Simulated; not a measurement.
Results of a calculation; reference values are marked as such.
Spin polarisation of the 6d9 shell in Ds. Start: [Rn] 5f14 6d(up 4.5, down 4.5) 7s(up 0.5, down 0.5); electrons of 6d are moved from spin down to spin up, other shells keep equal spins. Level of theory: scalar-relativistic Kohn-Sham, LDA (Slater exchange, Perdew-Wang correlation), spin-polarised, spherical densities, point nucleus (a radial shooting solver on a logarithmic mesh with Libxc functionals). Estimate the energy gained and the exchange splitting at a moment of 1 Bohr magnetons.

Answer. At moment 1 the spin-polarisation energy is -0.112 eV and the 6d exchange splitting 0.448 eV, that is 0.448 eV per Bohr magneton; E = -I m^2/4 would give I = 0.448 eV.

Time and hardware: two timed runs behind this took 0.54 s of wall time each, on one thread (processor not recorded).
